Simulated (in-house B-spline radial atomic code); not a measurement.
# The dubnium ion Db⁺: [Rn] 5f14 (6d3/2)1 (6d5/2)1 7s2 (an excited or competing configuration)

Level of theory: Dirac-Hartree-Fock, average of the jj configuration, Fermi nucleus of rms radius 5.95995 fm; calculated with an all-electron radial atomic-structure program (B-spline basis).

Z_r = [3n² - l(l+1)]/(2<r>); Z_e = n√(-2ε); the last column is Slater's effective charge. Values are occupation-weighted means over j. An effective charge above Z reflects the relativistic contraction of the inner shells.

```
shell  electrons   ε (eV)  <r> (bohr)     Z_r     Z_e  Slater
   1s          2  -162050     0.01106  135.62  109.13  104.70
   2s          2   -32153     0.04546  131.99   97.23  100.85
   2p          6   -26095     0.04407  113.45   87.59  100.85
   3s          2  -8554.7      0.1194  113.07   75.23   93.75
   3p          6  -6875.5      0.1256   99.53   67.44   93.75
   3d         10  -5355.4      0.1174   89.43   59.52   83.85
   4s          2  -2404.5      0.2569   93.42   53.18   77.25
   4p          6  -1843.4      0.2796   82.27   46.56   77.25
   4d         10  -1276.3      0.2921   71.89   38.74   65.85
   4f         14  -773.89      0.2804   64.18   30.17   54.45
   5s          2   -602.6      0.5199   72.14   33.28   47.35
   5p          6   -415.7      0.5867   62.21   27.64   47.35
   5d         10   -216.3      0.6797   50.76   19.94   33.85
   6s          2  -107.04       1.124   48.05   16.83   15.35
   6p          6  -56.994       1.398   37.91   12.28   15.35
   5f         14   -42.84      0.8923   35.30    8.87   22.45
   7s          2  -15.293       3.013   24.39    7.42    4.15
   6d          2  -14.871       2.249   22.68    6.27    4.65
```

The least bound orbital is 6d5/2 at -14.24 eV, while the most diffuse is 7s1/2 (<r> = 3.013 bohr against 2.324 bohr): energy order and size order differ.

For the 1s electron the small component carries 17.5 % of the norm, the zero-frequency Breit interaction raises the level by 822.7 eV, self-energy by 616.3 eV, and vacuum polarisation lowers it by 191 eV.

The run behind this took 2.3 s (wall time) on one thread (processor not recorded).
